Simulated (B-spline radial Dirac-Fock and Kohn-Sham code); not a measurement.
# X-ray scattering factor of Lr⁷⁰⁺

System: lawrencium as Lr⁷⁰⁺, configuration [Ar] 3d10 4s2 4p3.

The computed values come from a B-spline atomic structure program: Dirac-Fock orbitals of the configuration average with a finite nucleus. f₀ is the Fourier transform of the spherical electron density, S the Waller-Hartree incoherent function, and s = sin θ/λ.

```
s (Å⁻¹)      f₀       S
      0  33.000   0.000
   0.05  32.987   0.013
    0.1  32.950   0.053
   0.15  32.888   0.118
    0.2  32.801   0.208
   0.25  32.690   0.324
    0.3  32.555   0.463
   0.35  32.397   0.624
    0.4  32.217   0.808
   0.45  32.014   1.011
    0.5  31.791   1.233
    0.6  31.286   1.727
    0.7  30.709   2.278
    0.8  30.068   2.871
    0.9  29.373   3.496
      1  28.633   4.141
    1.1  27.858   4.796
    1.2  27.056   5.453
    1.4  25.411   6.747
    1.6  23.759   7.990
    1.8  22.149   9.166
      2  20.616  10.273
    2.5  17.221  12.751
      3  14.456  14.877
    3.5  12.204  16.726
      4  10.354  18.367
      5   7.667  21.188
      6   6.096  23.472
```

f₀ starts at the number of electrons, 33, and has fallen to half at s ≈ 2.63 Å⁻¹. The sum of ⟨r²⟩ over the electrons is 0.6796 bohr².
